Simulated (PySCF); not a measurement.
Compound: Cu(IH)I, C3H4CuIN2 (singlet state).
SMILES: `[I][Cu]<-[c-]1[nH]cc[nH+]1`

The closed-shell ground state was solved at several levels (PySCF, density fitting, gas phase). Isolated species at its PBE0-D3(BJ)/def2-SVP geometry, gas phase. Atoms past krypton carry effective core potentials; spin–orbit coupling is left out.

```json
{"level": "B3LYP/pcSseg-1 (pcSseg-2 on Cu, def2-TZVP on I)", "basis functions": "228", "total energy (Eh)": "-2164.7104", "HOMO (eV)": "-5.52", "LUMO (eV)": "-0.88", "gap (eV)": "4.64", "dipole (D)": "11.41"}
{"level": "CAM-B3LYP/def2-SVPD", "basis functions": "201", "total energy (Eh)": "-2164.1504", "HOMO (eV)": "-7.00", "LUMO (eV)": "0.24", "gap (eV)": "7.24", "dipole (D)": "11.55"}
{"level": "PBE/pcSseg-1 (pcSseg-2 on Cu, def2-TZVP on I)", "basis functions": "228", "total energy (Eh)": "-2164.0494", "HOMO (eV)": "-4.71", "LUMO (eV)": "-1.59", "gap (eV)": "3.12", "dipole (D)": "10.85"}
```

Problem. What might PBE0/pcSseg-1 (pcSseg-2 on Cu, def2-TZVP on I) (228 basis functions) give for the same quantities?

Solution. Total energy -2164.0681 Eh, HOMO -5.76 eV, LUMO -0.67 eV, gap 5.09 eV, dipole 11.51 D.

Problem. Over all these levels, which gives the widest orbital gap and which the narrowest?

Solution. CAM-B3LYP/def2-SVPD (range-separated hybrid) has the widest, 7.24 eV, and PBE/pcSseg-1 (pcSseg-2 on Cu, def2-TZVP on I) (GGA) the narrowest, 3.12 eV. Functional and basis both differ between the two, so the spread mixes both effects.

Problem. In the pcSseg-1 (pcSseg-2 on Cu, def2-TZVP on I) basis, how does the gap go with the fixed share of exact exchange?

Solution. PBE (0 %) 3.12 eV; B3LYP (20 %) 4.64 eV; PBE0 (25 %) 5.09 eV. Each rise in the share widens the gap here.

Problem. How far do the dipole and the HOMO energy spread over the levels?

Solution. The dipole runs from 10.85 to 11.55 D (mean 11.33 D) and the HOMO from -7.00 to -4.71 eV.

Run times: 4 timed runs behind this (inputs of 11 atoms) took 45 s to 3.5 min of wall time each, on one thread of Arm Neoverse V1. Of these: TDDFT CAM-B3LYP/def2-SVPD, 3.5 min. The hosts were shared with other jobs.
